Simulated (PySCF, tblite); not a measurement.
Isomers of C2H14NPSi4. Computed values, GFN2-xTB/tblite, gas phase, harmonic and unscaled. Errors from tens to a few hundred cm⁻¹ against measured bands are possible. Modes of hydrogen on phosphorus and silicon can be 10 to 20 % off. One conformer each.

Electronic energies: PBE0/pcSseg-1 single points on the GFN2-xTB geometries (PySCF, gas phase).

| SMILES | electronic energy, lowest = 0 (kJ/mol) |
| --- | --- |
| C[Si@@H]1[SiH2]NC[SiH2][Si@H]1P | 54.9 |
| CC[Si@]1(N)[SiH2][Si@@H](P)[SiH2]1 | 41.1 |
| CN[Si@@]1(P)C[SiH2][SiH2][SiH2]1 | 30.6 |
| C[Si@@H]1[SiH2][Si@@H](C)[Si]1(N)P | 0.0 |
| C[Si@@H]1[SiH2][Si@H](C)[Si@@]1(N)P | 0.8 |

Task: How do GFN2-xTB zero-point energies change the relative energies?

Result: 
| SMILES | ZPE (kJ/mol) | of it from modes above 1550 cm⁻¹ | electronic (kJ/mol) | with ZPE, lowest = 0 (kJ/mol) | lowest mode (cm⁻¹) | rings |
| --- | --- | --- | --- | --- | --- | --- |
| C[Si@@H]1[SiH2][Si@@H](C)[Si]1(N)P | 394.2 | 229.3 | 0.0 | 0.0 | 31 | 1 |
| C[Si@@H]1[SiH2][Si@H](C)[Si@@]1(N)P | 394.6 | 229.9 | 0.8 | 1.3 | 35 | 1 |
| CN[Si@@]1(P)C[SiH2][SiH2][SiH2]1 | 387.2 | 215.4 | 30.6 | 23.6 | 26 | 1 |
| CC[Si@]1(N)[SiH2][Si@@H](P)[SiH2]1 | 392.5 | 224.0 | 41.1 | 39.4 | 22 | 1 |
| C[Si@@H]1[SiH2]NC[SiH2][Si@H]1P | 386.1 | 215.4 | 54.9 | 46.8 | 10 | 1 |

The zero-point energies span 8.5 kJ/mol, from `C[Si@@H]1[SiH2]NC[SiH2][Si@H]1P` to `C[Si@@H]1[SiH2][Si@H](C)[Si@@]1(N)P`. The order is unchanged.

Task: And how do the electronic energies of GFN2-xTB itself compare?

Result: `C[Si@@H]1[SiH2][Si@@H](C)[Si]1(N)P` 101.0; `C[Si@@H]1[SiH2][Si@H](C)[Si@@]1(N)P` 93.7; `CN[Si@@]1(P)C[SiH2][SiH2][SiH2]1` 17.5; `CC[Si@]1(N)[SiH2][Si@@H](P)[SiH2]1` 79.5; `C[Si@@H]1[SiH2]NC[SiH2][Si@H]1P` 0.0 kJ/mol, lowest = 0. Against the energies above, taken from the same isomer `C[Si@@H]1[SiH2][Si@@H](C)[Si]1(N)P`, the largest difference is 155.9 kJ/mol.

Task: What do entropy and thermal enthalpy add at 298.15 K and 1 bar (rigid rotor, harmonic oscillator, one conformer each)?

Result: 
| SMILES | point group | symmetry number | S (J/(mol K)) | H − H(0) (kJ/mol) | ZPE + H − H(0) − TS (kJ/mol) |
| --- | --- | --- | --- | --- | --- |
| C[Si@@H]1[SiH2][Si@@H](C)[Si]1(N)P | C1 | 1 | 559.9 | 47.79 | 275.0 |
| C[Si@@H]1[SiH2][Si@H](C)[Si@@]1(N)P | C1 | 1 | 554.1 | 47.52 | 276.9 |
| CN[Si@@]1(P)C[SiH2][SiH2][SiH2]1 | C1 | 1 | 526.7 | 43.72 | 273.9 |

Not tabulated: `CC[Si@]1(N)[SiH2][Si@@H](P)[SiH2]1` (lowest mode only 22 cm⁻¹); `C[Si@@H]1[SiH2]NC[SiH2][Si@H]1P` (lowest mode only 10 cm⁻¹).

Wall times with 22 atoms in the input: PBE0/pcSseg-1 NMR shielding in PySCF (5 runs), 68 s to 2.2 min each. They ran on one thread of Arm Neoverse N1 or Arm Neoverse V1. The hosts were shared, so the times are rough.
